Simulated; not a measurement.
Input (B3LYP-D3(BJ)/def2-TZVP):

Input:
```yaml
crystal:
  periodic: [false, false, false]
  atoms:
    - {symbol: C, position_ang: [1.58464406, -0.62104102, -0.10879136]}
    - {symbol: C, position_ang: [1.43072202, 0.91245630, 0.21779818]}
    - {symbol: C, position_ang: [-0.06168259, 0.64904443, 0.14218083]}
    - {symbol: C, position_ang: [0.06761751, -0.63856432, -0.13243408]}
    - {symbol: C, position_ang: [-1.42468600, -0.90244681, -0.20705550]}
    - {symbol: C, position_ang: [-1.57881669, 0.63159667, 0.11740600]}
    - {symbol: H, position_ang: [2.07255647, -0.83519885, -1.05837846]}
    - {symbol: H, position_ang: [2.04934933, -1.20807617, 0.68175903]}
    - {symbol: H, position_ang: [1.82950768, 1.58000832, -0.54436964]}
    - {symbol: H, position_ang: [1.80752897, 1.20747964, 1.19579978]}
    - {symbol: H, position_ang: [-1.80261669, -1.19967523, -1.18380201]}
    - {symbol: H, position_ang: [-1.82157534, -1.56848347, 0.55728226]}
    - {symbol: H, position_ang: [-2.04188761, 1.21740690, -0.67529259]}
    - {symbol: H, position_ang: [-2.06784300, 0.84763637, 1.06601385]}
basis:
  gaussian:
    orbitals: def2-TZVP
hamiltonian:
  xc: b3lyp
  dispersion: d3bj
relax: {f_tol: 0.002, max_steps: 150}
```

Output:

```
Functional definition: B3LYP
integrals: 0.16 GiB planned
1432 factors; their error is unknown
0.35 GiB of the device are held for the grids
1.29 GiB of device memory are held for the factors and their scratch space
mean field: 1.33 GiB planned
mean field evaluation 1: about -6337.5171 eV, gradient 7.5e1 eV
mean field evaluation 2: about -6321.9306 eV, gradient 1.1e2 eV
mean field evaluation 4: about -6351.0597 eV, gradient 6.9e0 eV
mean field evaluation 8: about -6351.1232 eV, gradient 6.7e-2 eV
mean field evaluation 16: about -6351.1232 eV, gradient 1.9e-4 eV
mean field -6351.12321056 eV, -233.3994730421 hartree, gradient 2.5e-5 eV, S^2 0.000000; 0 other end points of the search recorded, 0 dependent functions left out
the calculation of the forces begins
reference -6351.12352393 eV, -233.3994845582 hartree; 22, 22 occupied and 212, 212 virtual orbitals, 1432 factors
relax step   1: F+E_penalty+E_count = -6351.61001069 eV  Δ(F+E_penalty+E_count) = +0.000e0 eV  max|allowed force component| = 6.341e-1 eV/Å  Δτ_max = 0.0000 Å  (30 SCF iters, accepted)
these checks for a lower state are left out or cut short: starts, cluster_reference, orbital_swaps, neighbouring_geometries, increment
integrals: 0.16 GiB planned
1432 factors; their error is unknown
0.35 GiB of the device are held for the grids
1.29 GiB of device memory are held for the factors and their scratch space
mean field: 1.33 GiB planned
mean field -6351.15318295 eV, -233.4005745070 hartree, gradient 1.6e-5 eV, S^2 0.000000; 0 other end points of the search recorded, 0 dependent functions left out
the calculation of the forces begins
reference -6351.15349718 eV, -233.4005860548 hartree; 22, 22 occupied and 212, 212 virtual orbitals, 1432 factors
relax step   2: F+E_penalty+E_count = -6351.63904022 eV  Δ(F+E_penalty+E_count) = -2.903e-2 eV  max|allowed force component| = 2.746e-1 eV/Å  Δτ_max = 0.0222 Å  (34 SCF iters, accepted)
these checks for a lower state are left out or cut short: starts, cluster_reference, orbital_swaps, neighbouring_geometries, increment
integrals: 0.16 GiB planned
1432 factors; their error is unknown
0.34 GiB of the device are held for the grids
1.29 GiB of device memory are held for the factors and their scratch space
mean field: 1.33 GiB planned
mean field evaluation 32: about -6351.1591 eV, gradient 1.7e-5 eV
mean field -6351.15906139 eV, -233.4007905357 hartree, gradient 1.7e-5 eV, S^2 0.000000; 0 other end points of the search recorded, 0 dependent functions left out
the calculation of the forces begins
reference -6351.15937597 eV, -233.4008020964 hartree; 22, 22 occupied and 212, 212 virtual orbitals, 1432 factors
relax step   3: F+E_penalty+E_count = -6351.64503818 eV  Δ(F+E_penalty+E_count) = -5.998e-3 eV  max|allowed force component| = 4.450e-2 eV/Å  Δτ_max = 0.0104 Å  (34 SCF iters, accepted)
these checks for a lower state are left out or cut short: starts, cluster_reference, orbital_swaps, neighbouring_geometries, increment
integrals: 0.16 GiB planned
1432 factors; their error is unknown
0.35 GiB of the device are held for the grids
1.29 GiB of device memory are held for the factors and their scratch space
mean field: 1.33 GiB planned
mean field -6351.15897313 eV, -233.4007872922 hartree, gradient 1.7e-5 eV, S^2 0.000000; 0 other end points of the search recorded, 0 dependent functions left out
the calculation of the forces begins
reference -6351.15928766 eV, -233.4007988511 hartree; 22, 22 occupied and 212, 212 virtual orbitals, 1432 factors
relax step   4: F+E_penalty+E_count = -6351.64506641 eV  Δ(F+E_penalty+E_count) = -2.823e-5 eV  max|allowed force component| = 8.115e-2 eV/Å  Δτ_max = 0.0025 Å  (33 SCF iters, accepted)
these checks for a lower state are left out or cut short: starts, cluster_reference, orbital_swaps, neighbouring_geometries, increment
integrals: 0.16 GiB planned
1432 factors; their error is unknown
0.34 GiB of the device are held for the grids
1.29 GiB of device memory are held for the factors and their scratch space
mean field: 1.33 GiB planned
mean field -6351.15915538 eV, -233.4007939900 hartree, gradient 1.5e-5 eV, S^2 0.000000; 0 other end points of the search recorded, 0 dependent functions left out
the calculation of the forces begins
reference -6351.15946992 eV, -233.4008055491 hartree; 22, 22 occupied and 212, 212 virtual orbitals, 1432 factors
relax step   5: F+E_penalty+E_count = -6351.64513247 eV  Δ(F+E_penalty+E_count) = -6.606e-5 eV  max|allowed force component| = 7.365e-3 eV/Å  Δτ_max = 0.0007 Å  (33 SCF iters, accepted)
these checks for a lower state are left out or cut short: starts, cluster_reference, orbital_swaps, neighbouring_geometries, increment
integrals: 0.16 GiB planned
1432 factors; their error is unknown
0.35 GiB of the device are held for the grids
1.29 GiB of device memory are held for the factors and their scratch space
mean field: 1.33 GiB planned
mean field -6351.15915215 eV, -233.4007938714 hartree, gradient 1.1e-5 eV, S^2 0.000000; 0 other end points of the search recorded, 0 dependent functions left out
the calculation of the forces begins
reference -6351.15946671 eV, -233.4008054310 hartree; 22, 22 occupied and 212, 212 virtual orbitals, 1432 factors
relax step   6: F+E_penalty+E_count = -6351.64513364 eV  Δ(F+E_penalty+E_count) = -1.178e-6 eV  max|allowed force component| = 4.958e-4 eV/Å  Δτ_max = 0.0003 Å  (33 SCF iters, accepted)
integrals: 0.16 GiB planned
1432 factors; their error is unknown
0.35 GiB of the device are held for the grids
1.29 GiB of device memory are held for the factors and their scratch space
mean field: 1.33 GiB planned
mean field evaluation 64: about -6351.1020 eV, gradient 6.6e0 eV
mean field -6351.15915215 eV, -233.4007938714 hartree, gradient 9.7e-6 eV, S^2 0.000000; 1 other end points of the search recorded, 0 dependent functions left out
the calculation of the forces begins
reference -6351.15946671 eV, -233.4008054310 hartree; 22, 22 occupied and 212, 212 virtual orbitals, 1432 factors
Total energy: -6351.64544820 eV, -233.4186649213 hartree
Atom 0 at     1.596192    -0.633909    -0.110587 Å, force     0.000161    -0.000266    -0.000399 eV/Å
Atom 1 at     1.439444     0.927256     0.220144 Å, force    -0.000035     0.000167     0.000393 eV/Å
Atom 2 at    -0.061192     0.645074     0.140403 Å, force    -0.000038    -0.000015    -0.000452 eV/Å
Atom 3 at     0.067311    -0.634745    -0.130795 Å, force     0.000036     0.000074     0.000496 eV/Å
Atom 4 at    -1.433326    -0.916950    -0.210407 Å, force    -0.000022    -0.000269    -0.000084 eV/Å
Atom 5 at    -1.590076     0.644221     0.120293 Å, force    -0.000106     0.000314     0.000062 eV/Å
Atom 6 at     2.098059    -0.844816    -1.056995 Å, force    -0.000026     0.000011     0.000097 eV/Å
Atom 7 at     2.075309    -1.215059     0.679828 Å, force    -0.000121     0.000193    -0.000095 eV/Å
Atom 8 at     1.853379     1.591845    -0.540793 Å, force    -0.000112    -0.000210     0.000080 eV/Å
Atom 9 at     1.830686     1.221577     1.196026 Å, force    -0.000030    -0.000027    -0.000113 eV/Å
Atom 10 at    -1.824678    -1.211369    -1.186217 Å, force     0.000090     0.000126     0.000124 eV/Å
Atom 11 at    -1.847154    -1.581480     0.550638 Å, force     0.000045     0.000112    -0.000115 eV/Å
Atom 12 at    -2.069224     1.225332    -0.670131 Å, force     0.000043    -0.000111     0.000115 eV/Å
Atom 13 at    -2.091912     0.855167     1.066710 Å, force     0.000114    -0.000099    -0.000109 eV/Å
Dipole moment:    -0.000000    -0.000007     0.000032 e Å
```
